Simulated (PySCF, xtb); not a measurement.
C2H4AlN: 4 structures ranked

4 gas-phase structures of C2H4AlN, found in a search over its isomers (lower ones may exist). Each was relaxed with GFN2-xTB; where two conformers were screened, the lower at r2SCAN-D4/def2-SVP is listed:

A. `C#[C][AlH][NH2]`, a singlet
B. a singlet given by its coordinates
C. `C#C[NH][AlH2]`, a singlet
D. a singlet given by its coordinates

B (Å):

```xyz
8

C    -2.9916    2.8704    1.3547
C     0.2638   -0.1123    1.3832
Al   -0.9284    1.0037    0.2620
N    -2.1712    2.1359    0.9398
H    -0.9408    1.0393   -1.2720
H    -0.3055   -0.7884    2.0331
H     0.8824    0.4987    2.0522
H     0.9475   -0.7345    0.7959
```

Close contacts (Å): C1–N4 1.18, C2–Al3 1.98, Al3–N4 1.81, C2–H6 1.10, C2–H7 1.10, C2–H8 1.10, Al3–H5 1.53.

D (Å):

```yaml
atoms:
  - { symbol: C, position_ang: [-1.8285, 0.4827, 0.8427] }
  - { symbol: C, position_ang: [-0.9807, 1.2380, 1.5934] }
  - { symbol: Al, position_ang: [-0.1722, -0.0428, -0.0326] }
  - { symbol: N, position_ang: [0.3762, 1.1304, 1.2560] }
  - { symbol: H, position_ang: [-2.8941, 0.4717, 0.9958] }
  - { symbol: H, position_ang: [-1.2472, 1.8997, 2.4085] }
  - { symbol: H, position_ang: [1.0199, 1.6831, 1.8014] }
  - { symbol: H, position_ang: [0.5358, -0.8723, -1.1129] }
```

Close contacts (Å): C1–C2 1.36, C1–Al3 1.95, C2–Al3 2.22, C2–N4 1.40, Al3–N4 1.83, C1–H5 1.08, C2–H6 1.08, Al3–H8 1.53, N4–H7 1.01.

**Question.** Which do you expect lowest at r2SCAN-D4/def2-SVP, and how would the others follow?

**Answer.** Calculated order at r2SCAN-D4/def2-SVP: B (0.0), A (13.2), D (16.4), C (35.2) kcal/mol.

Energies above the lowest of each column, in kcal/mol; the last columns are at B3LYP/6-31G* geometries and were run for some of them only (a dash: not run or not comparable):

| structure | GFN2-xTB | HF/STO-3G | r2SCAN-D4/def2-SVP | B3LYP/6-31G* | CCSD(T)/def2-SVP + ΔMP2/def2-TZVPP |
| --- | --- | --- | --- | --- | --- |
| B | 10.0 | 0.0 | 0.0 | 0.0 | 0.0 |
| A | 9.3 | 43.5 | 13.2 | 16.6 | 10.5 |
| D | 0.0 | 59.0 | 16.4 | 25.7 | – |
| C | 2.4 | 60.7 | 35.2 | – | – |

CCSD(T)/def2-SVP + ΔMP2/def2-TZVPP puts B lowest of those it was run on; GFN2-xTB picks D. Some further structures that were screened fall inside this span and aren't listed. Flexible structures stand in one conformer each, not always the lowest. Frequencies (GFN2-xTB) were run for A, B alone. The ΔMP2 step shifts differences by up to 5.2 kcal/mol, which makes them less sure. ΔMP2 is the change of the MP2 energy from the smaller to the larger basis.

Over these structures GFN2-xTB departs from r2SCAN-D4/def2-SVP by 13.8 kcal/mol on average once a common shift is removed. The r2SCAN-D4/def2-SVP energy: about 7.2 s on a shared host (PySCF 2.14.0, xtb 6.7.1 (Pople sets with spherical d functions)).

Hardware used for the timed runs behind this: 2 threads of Arm Neoverse V1. The machines were shared with other jobs.
